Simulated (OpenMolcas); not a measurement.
Run times for CH4F2NSi (SMILES [CH2][Si](N)(F)F)

CH4F2NSi has 9 atoms, charge 0, and is taken as a doublet. SMILES: `[CH2][Si](N)(F)F`. The coordinates come from a PBE0-D4/def2-TZVP relaxation. This is one conformer, not always the lowest.

```xyz
9

C    -0.7631    1.1609   -0.6673
Si    0.5131   -0.0626   -0.2223
N     0.0409   -1.0271    1.0797
F     0.8675   -0.8654   -1.5526
F     1.8911    0.6050    0.2090
H    -1.3410    1.6942    0.0797
H    -0.9756    1.4301   -1.6964
H    -0.8636   -1.4657    1.1129
H     0.7195   -1.5157    1.6402
```

Program: OpenMolcas 26.06. Hardware: 1 thread of Intel Xeon Platinum 8375C at 2.90GHz (Ice Lake), shared host, so times are rough. Two-electron integrals are exact unless an approximation is named.

Question: Estimate their order by wall time, quickest first.
A. gradient at UHF/STO-3G
B. gradient at UHF/def2-SVP
C. gradient at USVWN5/def2-SVP, grid UltraFine

Answer: A (2.3 s), B (11 s), C (31 s).
